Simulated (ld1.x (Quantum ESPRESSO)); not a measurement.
Building the RRKJ potential for H (Z = 1) (PBE, scalar-relativistic).

hydrogen (H), norm-conserving RRKJ (Kleinman–Bylander form), made with ld1.x (Quantum ESPRESSO) 7.5 (PBE, scalar-relativistic). Core none, reference 1s1. Waves: 2p channel at 0.2 Ry: rc 0.95 bohr; 1s (bound): rc 1.00 bohr. Local part: the s channel. Core correction: none.

(1) Estimate the cutoffs (Ry, on a coarse ladder) from which the occupation-weighted sum of valence levels, in a spherical-Bessel basis at the reference potential, stays within 10 and 1 mRy of its value at 400 Ry.

(2) What does a ghost test show?

## Answers

(1) 25 Ry and 50 Ry.

(2) No extra level below or beside the all-electron valence levels (p, s, d, f tested).

The run behind this took 0.27 s on one thread (processor not recorded).
